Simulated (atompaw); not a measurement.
## How hard is this boron (B) PAW (atompaw) potential?

B, PAW, made with atompaw 4.2.0.5 (PBE, scalar-relativistic). Core [He], reference 2s1 2p2. Waves: 2s (bound): rc 3.00 bohr; 2s channel at 0.35 Ry: rc 3.00 bohr; 2p (bound): rc 3.00 bohr; 2p channel at 0.05 Ry: rc 3.00 bohr. Local part: bessel scheme, radius 2.20 bohr. Core correction: smooth core density matched at 2.60 bohr. Augmentation charge: sinc compensation charge, radius 2.35 bohr; PAW radius 3.00 bohr; waves and projectors: modrrkj vanderbiltortho.

The pseudo-atom Hamiltonian at the reference potential is diagonalised in spherical Bessel functions j_l(qr) that vanish at 20 bohr, with q² up to the cutoff. All-electron valence levels (Ry): 2s -0.7292, 2p -0.2983.

**Question.** How do the lowest levels (Ry) of each channel move with the cutoff, and are there ghosts?

**Answer.**

```
cutoff (Ry)     s #1     p #1    p #2    d #1    f #1    f #2  Σ f·Δε (mRy)
          8  -0.7291  -0.2981  0.0273  0.0639  0.1120  0.2408           0.3
         10  -0.7291  -0.2981  0.0266  0.0639  0.1120  0.2408           0.3
         12  -0.7292  -0.2982  0.0257  0.0639  0.1120  0.2408           0.1
        400  -0.7292  -0.2983  0.0250  0.0639  0.1120  0.2408           0.0
```

Result: no extra level below or beside the all-electron valence levels (s, p, d, f tested); 10 mRy is reached at 6 Ry and 1 mRy at 8 Ry.

Time and hardware: the atompaw run behind this took 1.7 s (wall time) on one thread (processor not recorded).
